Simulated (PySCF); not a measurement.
**Telling isomers of C9H13F apart by NMR**

[PySCF 2.14: PBE0/pcSseg-1 with gauge-including orbitals; GFN2-xTB geometry; equivalent nuclei averaged; no solvent; relativity neglected; a single conformation]

Referencing at the same level of theory: 1H (σ = 31.72 ppm), 13C (σ = 186.93 ppm) against TMS. Splittings of carbon signals by F and P are missing where no couplings were computed. Where no couplings were computed, multiplicities follow the n + 1 count of equivalent neighbours, and m marks all less simple cases (inequivalent or close neighbours, rings, F or P nearby). Shifts are as computed. Against solution values, carbons near 30 ppm lie about +3 ppm off and those near 130 ppm about +5 ppm. Of 1309 compounds with measured shifts, 239 miss one by over three times the rms of a fit or turn the order of signals round; such compounds aren't used in these exercises.

(1) Tabulate the signals of `C#CC/C(C)=C(\C)CCF`, `CC(C)C1=CC=C[C@]1(C)F` and their relative energies.

(2) What is the quickest way to tell C#CC/C(C)=C(\C)CCF from CC(C)C1=CC=C[C@]1(C)F?

Answers

(1) 
```json
{"SMILES": "C#CC/C(C)=C(\\C)CCF", "carbon types": "3×C 1×CH 3×CH2 2×CH3", "δC": "138.3, 132.6, 87.2, 84.2, 73.1, 41.7, 26.2, 21.8, 21.5", "δH": "4.58 (m, 2H), 2.78 (d, 2H), 2.66 (m, 2H), 1.98 (s, 3H), 1.94 (s, 3H), 1.27 (t, 1H)", "E rel. (kcal/mol)": "39.1"}
{"SMILES": "CC(C)C1=CC=C[C@]1(C)F", "carbon types": "2×C 4×CH 3×CH3", "δC": "171.5, 147.1, 138.8, 128.5, 107.0, 30.6, 26.0, 24.1, 23.6", "δH": "6.46 (m, 1H), 6.39 (m, 1H), 5.93 (m, 1H), 2.50 (m, 1H), 1.50 (m, 3H), 1.25 (d, 3H), 1.21 (d, 3H)", "E rel. (kcal/mol)": "0.0"}
```

Energies are electronic energies at PBE0/pcSseg-1 on these geometries, without zero-point or thermal terms, each for the one conformer computed, which needn't be the lowest.

(2) Both give the same number of carbon signals, but DEPT or the intensities differ. The first has an sp3 CH2 bonded to F at 84.2 ppm, the second an alkene CH at 147.1 ppm. Their most deshielded carbons lie at 138.3 and 171.5 ppm. In the proton spectra the most deshielded non-exchanging signals are 4.58 (m, 2H) and 6.46 (m, 1H).

Run times: of two timed runs behind this (PBE0/pcSseg-1 NMR shielding; inputs of 23 atoms), the shorter took 51 s of wall time and the longer 1.7 min, on one thread of Arm Neoverse N1 or Arm Neoverse V2. The hosts were shared, so the times are rough.
